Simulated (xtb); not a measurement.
Input for xtb:
```
$ xtb mol.xyz --gfn 2 --uhf 1 --etemp 5000 --json

# file mol.xyz
11

Cl     3.07597470    -0.77040127    -0.22727612
B      1.43084333    -0.29369213    -0.10388484
N      0.96159972     0.99837247    -0.03585883
B     -0.34415575     1.42193598     0.06336139
Cl    -0.87855374     3.05185431     0.14533252
N     -1.33340479     0.36585973     0.09942782
B     -0.95919836    -0.99587928     0.03576928
Cl    -2.15816795    -2.24069894     0.08047982
N      0.41266650    -1.32180818    -0.06509275
H     -2.30512899     0.63343657     0.17191337
H      0.71435169    -2.28504715    -0.11259200
```

Q: What does this run give for the partial charges in atom order, total energy (a free energy at this electronic temperature), dipole moment?

A: 
```json
{
 "partial_charges_in_atom_order": "Cl1 -0.17, B2 0.40, N3 -0.37, B4 0.40, Cl5 -0.17, N6 -0.33, B7 0.39, Cl8 -0.21, N9 -0.33, H10 0.20, H11 0.20",
 "total energy (a free energy at this electronic temperature)": "-27.3817 Eh",
 "dipole_moment": "2.08 D"
}
```
